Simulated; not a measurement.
The numbers below are computed, except where a source is named.
Species: Fr X. Configuration: [Xe] 4f14 5d9 6s1 (not the ground configuration). Level of theory: scalar-relativistic Kohn-Sham, PBEsol, spin-polarised, spherical densities, finite nucleus; open shells are filled with parallel spins first (spin-orbit coupling, left out, can overturn this in heavy ions); Fermi nuclear charge, rms radius 5.6951 fm (a radial shooting solver on a logarithmic mesh with Libxc functionals).

Unscreened Slater integrals over Kohn-Sham orbitals (cm^-1). They are taken over the spin-up orbitals.

integral    value
F0(6s,6s)  129260
F0(6s,5d)  149310
G2(6s,5d)   28573
F0(6s,5p)  154390
G1(6s,5p)   14982
F0(6s,5s)  157380
G0(6s,5s)  9169.7
F0(5d,5d)  199290
F2(5d,5d)  106400
F4(5d,5d)   72479
F0(5d,5p)  214630
F2(5d,5p)  112350
G1(5d,5p)  139490
G3(5d,5p)   87984
F0(5d,5s)  223470
G2(5d,5s)   97378
F0(5p,5p)  235390
F2(5p,5p)  127430
F0(5p,5s)  248150
G1(5p,5s)  165690
F0(5s,5s)  264180

Derived for the open shells (J is the average intra-shell exchange parameter used in DFT+U). 5d: Racah B = F2/49 - 5 F4/441 = 1350 cm^-1, C = 35 F4/441 = 5752 cm^-1, C/B = 4.26, F4/F2 = 0.681, J = (F2 + F4)/14 = 12780 cm^-1.

Run time: the run behind this took 0.26 s (wall time) on one thread (processor not recorded).
